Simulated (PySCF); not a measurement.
Intended: H$_{2}$BClF$_{2}$O, singlet, at a GFN2-xTB geometry, LC-WPBE/6-31G, TDA in PySCF.

PySCF was given this input:
```python
from pyscf import gto, scf, dft, tdscf

mol = gto.M(
    atom='''
B     0.23473785    0.04079648    0.24010257
F     1.50646615   -0.35490125    0.07552885
F    -0.06024322    0.36063891    1.50859213
Cl   -0.51771766    0.96800932   -1.04863556
O    -0.57505132   -1.59191385    0.16761570
H    -0.91772013   -1.75162512    1.05843999
H     0.12963532   -2.22484375   -0.03016275
''',
    basis='6-31g',
    verbose=4,
)

mf = dft.RKS(mol)
mf.xc = 'lc_wpbe'
mf.max_cycle = 2
mf.kernel()
td = mf.TDA()
td.nstates = 5
td.kernel()
td.analyze()
```

What the program printed (banner, timings and long lists left out):

```
      23 -> 27       -0.13681
      24 -> 26       -0.17408
      24 -> 27       -0.33346
      25 -> 26       -0.32828
      25 -> 27        0.25040
      25 -> 29        0.11848
Excited State   4:      8.96719 eV    138.26 nm  f=0.0020
      20 -> 26        0.22441
      22 -> 27       -0.20341
      23 -> 26        0.11329
      23 -> 27       -0.12627
      24 -> 26        0.16931
      24 -> 27        0.29512
      25 -> 26       -0.36129
      25 -> 27        0.28739
      25 -> 29        0.12821
Excited State   5:      9.10515 eV    136.17 nm  f=0.0021
      23 -> 26       -0.51961
      23 -> 27       -0.36777
      25 -> 27       -0.18564
      25 -> 29        0.17546

** Transition electric dipole moments (AU) **
state          X           Y           Z        Dip. S.      Osc.
  1        -0.0140      0.0061      0.0134      0.0004      0.0001
  2         0.2171      0.2330      0.1060      0.1126      0.0232
  3        -0.0549      0.0622     -0.0522      0.0096      0.0021
  4         0.0171     -0.0448      0.0820      0.0090      0.0020
  5        -0.0619      0.0447      0.0584      0.0092      0.0021

** Transition velocity dipole moments (imaginary part, AU) **
state          X           Y           Z        Dip. S.      Osc.
  1        -0.0034      0.0019      0.0030      0.0000      0.0001
  2         0.0840      0.0782      0.0451      0.0152      0.0329
  3         0.0179      0.0180      0.0259      0.0013      0.0027
  4        -0.0310     -0.0114     -0.0089      0.0012      0.0024
  5         0.0066      0.0023     -0.0054      0.0001      0.0002

** Transition magnetic dipole moments (imaginary part, AU) **
state          X           Y           Z
  1        -0.1545     -0.0678     -0.1323
  2         0.4072     -0.1795     -0.4289
  3         0.4168     -0.0665     -0.5335
  4        -0.4193      0.3239      0.2793
  5        -0.0815     -0.0025     -0.1084
```

Problem. Why isn't this the intended calculation, and what should change?

Solution. The response ran on an unconverged SCF. The run doesn't converge: `WARN: Ground state SCF is not converged`. Mend: converge the SCF first.
```diff
 mf.xc = 'lc_wpbe'
-mf.max_cycle = 2
 mf.kernel()
```
The mended run converges to -760.90599 Eh.
